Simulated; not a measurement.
CH9GaSi2 (`[SiH3][CH]([SiH3])[GaH2]`). The species carries charge 0 and has multiplicity 1.

```json
{"atom": "Si1", "x (Å)": "-0.145", "y (Å)": "-1.068", "z (Å)": "1.320"}
{"atom": "C2", "x (Å)": "0.358", "y (Å)": "0.355", "z (Å)": "0.219"}
{"atom": "Si3", "x (Å)": "0.913", "y (Å)": "-0.265", "z (Å)": "-1.450"}
{"atom": "Ga4", "x (Å)": "-1.150", "y (Å)": "1.619", "z (Å)": "0.069"}
{"atom": "H5", "x (Å)": "1.041", "y (Å)": "-1.831", "z (Å)": "1.796"}
{"atom": "H6", "x (Å)": "-0.889", "y (Å)": "-0.591", "z (Å)": "2.523"}
{"atom": "H7", "x (Å)": "-1.041", "y (Å)": "-1.992", "z (Å)": "0.575"}
{"atom": "H8", "x (Å)": "1.191", "y (Å)": "0.888", "z (Å)": "0.691"}
{"atom": "H9", "x (Å)": "1.973", "y (Å)": "-1.305", "z (Å)": "-1.328"}
{"atom": "H10", "x (Å)": "-0.240", "y (Å)": "-0.860", "z (Å)": "-2.178"}
{"atom": "H11", "x (Å)": "1.457", "y (Å)": "0.847", "z (Å)": "-2.278"}
{"atom": "H12", "x (Å)": "-0.953", "y (Å)": "3.098", "z (Å)": "0.550"}
{"atom": "H13", "x (Å)": "-2.515", "y (Å)": "1.105", "z (Å)": "-0.508"}
```

(1) What are the harmonic wavenumbers in cm⁻¹ at PBE0-D4/def2-TZVP (finite differences of forces, unscaled)? (Best estimate.)

(2) Is this a minimum?

(3) Give the ideal-gas thermochemistry at 298.15 K and 1 bar (rigid rotor, harmonic oscillator; point group C1, symmetry number 1).

(4) And at 400, 500, 600, 800 and 1000 K?

Results:

(1) The program gave: 48, 78, 108, 111, 128, 185, 415, 464, 573, 585, 600, 633, 737, 753, 804, 815, 919, 938, 939, 951, 952, 963, 992, 1052, 1972, 1977, 2188, 2204, 2204, 2215, 2219, 2225, 3076.

(2) Yes, all 33 modes are real.

(3) Zero-point energy 209.5 kJ/mol; H(298) − E = 235.7 kJ/mol; entropy 398.3 J/(mol·K), of which translation 171.1, rotation 118.7, vibration 108.5; G(298) − E = 116.9 kJ/mol. Modes under 100 cm⁻¹ are hindered rotations or soft bends, so the harmonic entropy is rough.

(4) 
```
T (K)  H − E (kJ/mol)  S (J/mol/K)  G − E (kJ/mol)
  400           251.1        442.6            74.1
  500           268.8        482.0            27.8
  600           288.5        517.8           -22.2
  800           332.4        580.8          -132.2
 1000           380.8        634.7          -253.9
```

Wall-clock times of runs on this molecule (13 atoms): PBE0-D4/def2-TZVP relaxation, 2.4 min; PBE0-D4/def2-TZVP vibrational analysis, 3.9 min. They ran on 4 threads of Arm Neoverse V2. The hosts were shared, so the times are rough. The program was a development build.
